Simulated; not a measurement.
Input (PBE0/def2-SVP):

Input:
```yaml
crystal:
  periodic: [false, false, false]
  atoms:
    - {symbol: O, position_ang: [1.86987313, 0.53103525, -0.48661821]}
    - {symbol: C, position_ang: [0.55363541, 0.23931274, -0.19496442]}
    - {symbol: C, position_ang: [-0.59143892, 0.88653703, -0.49980104]}
    - {symbol: C, position_ang: [-1.62647568, 0.06072829, 0.09927612]}
    - {symbol: C, position_ang: [-1.11625175, -1.04587437, 0.74233942]}
    - {symbol: O, position_ang: [0.33979751, -0.87354116, 0.51292872]}
    - {symbol: H, position_ang: [2.37151896, -0.18764360, -0.08331833]}
    - {symbol: H, position_ang: [-0.67900129, 1.80438778, -1.06143278]}
    - {symbol: H, position_ang: [-2.68669714, 0.27908093, 0.05316658]}
basis:
  gaussian:
    orbitals: def2-SVP
hamiltonian:
  xc: {name: PBE0}
total_charge: -1
```

End of the output:

```
integrals: 0.04 GiB planned
1092 factors; their error is unknown
0.17 GiB of the device are held for the grids
0.43 GiB of device memory are held for the factors and their scratch space
mean field: 0.29 GiB planned
mean field evaluation 1: about -8267.6727 eV, gradient 4.6e1 eV
mean field evaluation 2: about -8258.7662 eV, gradient 7.7e1 eV
mean field evaluation 4: about -8273.1264 eV, gradient 3.9e0 eV
mean field evaluation 8: about -8273.1481 eV, gradient 1.2e-1 eV
mean field evaluation 16: about -8273.1454 eV, gradient 4.4e-4 eV
mean field -8273.14540838 eV, -304.0324860186 hartree, gradient 5.0e-5 eV, S^2 0.000000; 0 other end points of the search recorded, 0 dependent functions left out
reference -8273.14542770 eV, -304.0324867287 hartree; 22, 22 occupied and 77, 77 virtual orbitals, 1092 factors
Total energy: -8273.14542770 eV, -304.0324867287 hartree
```
